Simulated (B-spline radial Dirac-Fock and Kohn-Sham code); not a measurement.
## Relativistic shifts of the levels of Pu²⁴⁺

System: plutonium as Pu²⁴⁺, configuration [Xe] 4f14 5d2.

Both columns are ΔSCF binding energies of the configuration average from a radial B-spline solver: non-relativistic Hartree-Fock with a point nucleus, and Dirac-Fock with a finite nucleus and the Coulomb interaction alone, averaged over the two j levels with weights 2j+1.

| shell | Hartree-Fock (eV) | Dirac-Fock (eV) | shift (eV) | shift (%) |
| --- | --- | --- | --- | --- |
| 1s | 106264.9 | 123192.6 | +16927.77 | +15.93 |
| 2s | 19146.0 | 23839.9 | +4693.97 | +24.52 |
| 2p | 18530.7 | 20154.0 | +1623.21 | +8.76 |
| 3s | 5353.4 | 6569.8 | +1216.43 | +22.72 |
| 3p | 5052.4 | 5522.4 | +469.92 | +9.30 |
| 3d | 4496.3 | 4469.9 | -26.44 | -0.59 |
| 4s | 1821.4 | 2160.4 | +338.98 | +18.61 |
| 4p | 1679.9 | 1807.1 | +127.20 | +7.57 |
| 4d | 1417.0 | 1408.9 | -8.12 | -0.57 |
| 4f | 1053.9 | 1015.8 | -38.13 | -3.62 |
| 5s | 800.8 | 899.7 | +98.93 | +12.35 |
| 5p | 735.6 | 771.5 | +35.90 | +4.88 |
| 5d | 631.5 | 629.1 | -2.49 | -0.39 |

Relativity binds 1s, 2s, 2p, 3s, 3p, 4s, 4p, 5s, 5p more strongly, among those listed most of all 2s in relative terms, and 3d, 4d, 4f, 5d more weakly, because the contracted s and p shells screen the nucleus better.

Values without a named source are computed, but for edge energies of neutral atoms, which are taken from tables.
